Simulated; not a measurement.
Reaction (silylene formation by 1,1-elimination): `CN[SiH](O)O` → CH₃NH₂ + `O[Si]O`

Calculated with an electronic-structure code (gas phase, PBE0-D4/def2-TZVP geometries, no zero-point term in ΔE). CBS: MP2 limit from def2 TZ/QZ plus the TZ coupled-cluster correction, frozen cores. This one scheme is used for every species. One conformer a species, not always the lowest.

| species | HF/def2-TZVPP energy (Eh) |
| --- | --- |
| `CN[SiH](O)O` | -535.31151 |
| CH₃NH₂ | -95.25712 |
| `O[Si]O` | -439.97511 |

(1) Work out ΔE.

Largest T1 diagnostic among the species: 0.015.

## Answers

(1) ΔE = (-95.25712) + (-439.97511) − (-535.31151) = 0.07928 Eh = +208.1 kJ/mol. CCSD(T)/CBS gives +206.2 kJ/mol.

The D4 term adds +16.3 kJ/mol with B3LYP and +9.0 kJ/mol with PBE0; it sums over pairs of atoms, weighted by their polarisabilities, and B3LYP, whose exchange is more repulsive, gets the larger term. From PBE to PBE0 (25 % exact exchange), in def2-TZVPP and without D4, ΔE moves by +21.1 kJ/mol.

B3LYP here is the variant with VWN-RPA as its local correlation; programs differ in this.

Wall-clock times of runs on species here (5 to 12 atoms): PBE0-D4/def2-TZVPP single point (3 runs), 0.6 to 3 s each on 2 to 4 threads; PBE0-D4/def2-TZVP vibrational analysis (2 runs), 16 to 25 s each on 2 threads. The processor was Arm Neoverse V1 (where recorded). Some hosts were shared, so the times are rough. The program was a development build.
